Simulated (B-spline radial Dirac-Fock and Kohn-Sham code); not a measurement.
# No³⁺: input and output of one calculation

ΔSCF core binding energies without Breit or QED terms, calculated with an atomic code on a B-spline grid. Keys: rel is the Hamiltonian (dirac, or spin-free x2c and nr, where L3 and M5 stand for the whole 2p and 3d shells), method is hf or an exchange,correlation pair (spin-unpolarised, also for the hole states), nuc the nuclear model, radius_factor scales its radius, rmax is the box in bohr, h the logarithmic mesh step, order the B-spline order, points the quadrature points per cell, c_factor scales the speed of light, and damp, ndamp, maxit and tol steer the iteration. The run stops when the commutator error falls below 10·tol·max(1, Z/10), or the numerical noise floor, and the energy has settled to about 1e-8 Ha; the virial ratio is −V/T.

Input (task.json):

```json
{"items": [{"Z": 102, "q": 3, "cfg": [[1, 0, 2], [2, 0, 2], [2, 1, 6], [3, 0, 2], [3, 1, 6], [3, 2, 10], [4, 0, 2], [4, 1, 6], [4, 2, 10], [4, 3, 14], [5, 0, 2], [5, 1, 6], [5, 2, 10], [5, 3, 13], [6, 0, 2], [6, 1, 6]], "A": 259, "rrms": 5.8989, "do": "settings", "holes": ["K", "L3", "M5"],
  "settings": [{"rel": "dirac", "method": "hf", "nuc": "fermi", "radius_factor": 1.0, "rmax": 45.0, "h": 0.3, "order": 8, "points": 10, "c_factor": 1.0, "maxit": 88, "damp": 0.97, "ndamp": 100, "tol": 1e-08}]}]}
```

Command: `python xray2_run.py task.json out`

Ground-state iterations:

```
iter   energy (Ha)        error
   1   -36732.33537532  5.55e+00
   2   -36737.75393674  3.27e-01
   3   -36737.89039828  3.11e-01
   4   -36738.01482938  2.97e-01
   5   -36738.12823135  2.84e-01
   6   -36738.23152930  2.71e-01
   7   -36738.32557722  2.59e-01
   8   -36738.41116278  2.48e-01
   9   -36738.48901188  2.36e-01
  10   -36738.55979291  2.26e-01
  11   -36738.62412080  2.16e-01
  12   -36738.68256077  2.06e-01
  13   -36738.73563194  1.97e-01
  14   -36738.78381067  1.89e-01
  15   -36738.82753374  1.83e-01
  23   -36739.05843277  1.41e-01
  31   -36739.16332095  1.07e-01
  39   -36739.21100585  8.16e-02
  47   -36739.23296337  6.19e-02
  55   -36739.24329441  4.68e-02
  63   -36739.24828552  3.54e-02
  71   -36739.25076516  2.67e-02
  79   -36739.25203092  2.02e-02
  87   -36739.25269354  1.52e-02
  88   -36739.25275072  1.47e-02
```

The ground state had not converged after 88 iterations, with total energy -36739.25275 Ha, virial ratio 1.76635 and highest orbital energy -43.68 eV. ΔSCF binding energies: K (1s) 150303.7 eV, L3 (2p3/2) 21971.6 eV, M5 (3d5/2) 4792.3 eV (not all states converged, so these are not final).

Question: One setting is unsound. Which, and why?

Answer: damp is so close to 1 that the orbitals hardly move in each step. With the default settings (Dirac Hartree-Fock): The ground state converged in 11 iterations, with total energy -36739.25350 Ha, virial ratio 1.76628 and highest orbital energy -43.94 eV. ΔSCF binding energies: K (1s) 150303.6 eV, L3 (2p3/2) 21971.5 eV, M5 (3d5/2) 4792.2 eV.
